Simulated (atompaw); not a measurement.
# Building the PAW (atompaw) potential for In (Z = 49) (PBE, scalar-relativistic).

Input for atompaw 4.2.0.5:

```
In 49
GGA-PBE scalarrelativistic loggrid 1500 logderivrange -4 5 226
5 5 4 0 0 0
5 1 0
0 0 0
c
c
c
c
v
c
c
c
v
c
v
2
2.90 2.45 2.65 2.10
y
0.6
n
y
0.8
n
y
-1.45
n
custom rrkj gramschmidtortho gaussian
3 -0.5 troulliermartins
2.20
2.20
2.90
2.90
1.50
2.90
PWSCFOUT
UPFDX 0.0125d0 UPFXMIN -7.d0 UPFZMESH 49.d0
END
```

Command:

```bash
atompaw < In.input > In.log
```

Resulting log (summary file):

```
[... start of the log left out ...]
   Valence                  :     -410.18742052280118

 PAW parameters:
       lmax =            2
         rc =    2.9232670655898763
        irc =         1119
   rc_shape =    2.4570847225202912
    rc_vloc =    2.6568803829201681
    rc_core =    2.1014342202123588
   Vloc: Norm-conserving Troullier-Martins with l= 3;e=  -5.0000E-01
   Projector type: RRKJ pseudization + Gram-Schmidt ortho.
   Gaussian compensation charge shape with gausstol =   1.0000E-04

 Number of basis functions     6
 No.   n  nodes  l      Energy         Cp coeff         Occ
  1    5    4    0   -0.1096993E+01  0.1000000E+01  0.2000000E+01
  2  999    5    0    0.6000000E+00  0.9462197E-02  0.0000000E+00
  3    5    3    1   -0.6196988E+00  0.1000000E+01  0.0000000E+00
  4  999    4    1    0.8000000E+00  0.2371566E-01  0.0000000E+00
  5    4    1    2   -0.1916332E+01  0.1000000E+01  0.1000000E+02
  6  999    2    2   -0.1450000E+01  0.5141869E+00  0.0000000E+00

 Eigenvalues of overlap operator (in the basis of projectors):
    1       -8.53319287E-02
    2        6.50009582E-05
    3        2.65384626E-01
    4        1.44060142E+00
    5        2.62702306E+00
    6        2.27249152E+01

The overlap operator has at least one negative eigenvalue!
It might be not positive definite...
Program is stopping.
This probably means that your projectors are too similar
or that your PAW basis is incomplete.
Advice: try to change your input parameters (f.i. : reference energies).
```

The run stopped because the overlap operator built from these waves and projectors is not positive definite.

The run took about 1.1 s on one core of a shared server CPU.
